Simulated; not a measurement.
# Molecular dynamics, step by step

C₄H₁₁AlO, closed shell, HF/def2-SVP. Settings (timestep in fs, temperature in K, friction in 1/fs; T counts 51 degrees of freedom, while the starting velocities carry no drift of the centre of mass, so T starts below the set value):

```yaml
hamiltonian: {xc: hf}
md: {n_steps: 30, timestep: 0.25, temperature: 300, ensemble: nvt_langevin, seed: 82, friction: 0.002, initial_velocities: maxwell_boltzmann}
```

Start, the saddle point found with PBE0-D4 in triple zeta (not stationary at another level):

```
atom    x (Å)    y (Å)    z (Å)
 Al1   0.4575   0.9254   0.5162
  C2   0.5137  -0.6858  -0.8772
  C3  -0.5374  -1.7425  -0.6636
  C4   0.2643   0.4502  -1.6600
  H5  -0.0968   1.8288  -0.7817
  C6  -0.9691   0.5967   1.8109
  O7   2.0418   1.4834   0.8644
  H8   1.5552  -0.9896  -0.8003
  H9  -0.4139  -2.2601   0.2904
 H10  -0.5097  -2.5027  -1.4526
 H11  -1.5409  -1.3093  -0.6650
 H12   1.0842   0.9704  -2.1425
 H13  -0.6982   0.5823  -2.1437
 H14  -0.8271  -0.3505   2.3381
 H15  -0.9989   1.3932   2.5595
 H16  -1.9470   0.5633   1.3235
 H17   2.6224   1.0469   1.4836
```

| step | time (fs) | potential energy less the start (meV) | kinetic energy (meV) | T (K) |
| --- | --- | --- | --- | --- |
| 0 | 0.00 | 0.0 | 620.4 | 282 |
| 2 | 0.50 | 25.2 | 584.8 | 266 |
| 4 | 1.00 | 77.8 | 551.5 | 251 |
| 6 | 1.50 | 143.5 | 475.5 | 216 |
| 8 | 2.00 | 206.5 | 415.0 | 189 |
| 10 | 2.50 | 253.9 | 381.8 | 174 |
| 12 | 3.00 | 275.7 | 354.9 | 162 |
| 14 | 3.50 | 272.0 | 369.3 | 168 |
| 16 | 4.00 | 252.2 | 384.0 | 175 |
| 18 | 4.50 | 229.7 | 412.2 | 188 |
| 20 | 5.00 | 217.5 | 417.8 | 190 |
| 22 | 5.50 | 224.3 | 409.0 | 186 |
| 24 | 6.00 | 253.5 | 390.0 | 177 |
| 26 | 6.50 | 301.2 | 345.9 | 157 |
| 28 | 7.00 | 352.9 | 299.6 | 136 |
| 30 | 7.50 | 387.1 | 268.3 | 122 |

Step 18, positions (Å) and forces (eV/Å):

| atom | x | y | z | Fx | Fy | Fz |
| --- | --- | --- | --- | --- | --- | --- |
| Al1 | 0.441 | 0.919 | 0.494 | 0.801 | 0.095 | 1.394 |
| C2 | 0.514 | -0.707 | -0.889 | 0.459 | 1.781 | -0.297 |
| C3 | -0.528 | -1.735 | -0.694 | -2.156 | -0.698 | 0.184 |
| C4 | 0.280 | 0.461 | -1.637 | 0.532 | -0.049 | -1.563 |
| H5 | -0.120 | 1.777 | -0.757 | 0.072 | 0.354 | -0.176 |
| C6 | -0.953 | 0.612 | 1.839 | 0.115 | 0.124 | 0.084 |
| O7 | 2.042 | 1.478 | 0.891 | -0.812 | -0.016 | -0.582 |
| H8 | 1.561 | -0.983 | -0.775 | -0.155 | -0.161 | -0.161 |
| H9 | -0.412 | -2.245 | 0.252 | 0.038 | -0.245 | 0.288 |
| H10 | -0.524 | -2.495 | -1.468 | 0.256 | -0.306 | -0.287 |
| H11 | -1.597 | -1.367 | -0.705 | 1.292 | 0.082 | 0.077 |
| H12 | 1.128 | 0.964 | -2.145 | -0.646 | -0.249 | 0.690 |
| H13 | -0.663 | 0.675 | -2.137 | 0.131 | -0.460 | 0.067 |
| H14 | -0.887 | -0.293 | 2.449 | -0.124 | -0.253 | -0.432 |
| H15 | -0.969 | 1.404 | 2.578 | 0.061 | 0.551 | 0.109 |
| H16 | -1.902 | 0.678 | 1.306 | -0.326 | -0.356 | 0.178 |
| H17 | 2.580 | 1.008 | 1.491 | 0.461 | -0.194 | 0.427 |

Last step (30):

| atom | x (Å) | y (Å) | z (Å) |
| --- | --- | --- | --- |
| Al1 | 0.4327 | 0.9171 | 0.4839 |
| C2 | 0.5160 | -0.7057 | -0.8984 |
| C3 | -0.5392 | -1.7360 | -0.7148 |
| C4 | 0.2940 | 0.4670 | -1.6345 |
| H5 | -0.1189 | 1.7694 | -0.7630 |
| C6 | -0.9429 | 0.6215 | 1.8574 |
| O7 | 2.0395 | 1.4741 | 0.9074 |
| H8 | 1.5492 | -1.0070 | -0.7688 |
| H9 | -0.4108 | -2.2589 | 0.2433 |
| H10 | -0.5137 | -2.5153 | -1.5064 |
| H11 | -1.5243 | -1.3959 | -0.7222 |
| H12 | 1.1002 | 0.9305 | -2.0863 |
| H13 | -0.6236 | 0.6921 | -2.1201 |
| H14 | -0.9383 | -0.2781 | 2.4968 |
| H15 | -0.9402 | 1.4810 | 2.6211 |
| H16 | -1.9020 | 0.7209 | 1.3154 |
| H17 | 2.5749 | 0.9821 | 1.5191 |

Time: 76 s of wall clock on 2 CPU threads of an AMD EPYC 7R13; the host was shared. Peak host memory: 0.73 GiB.
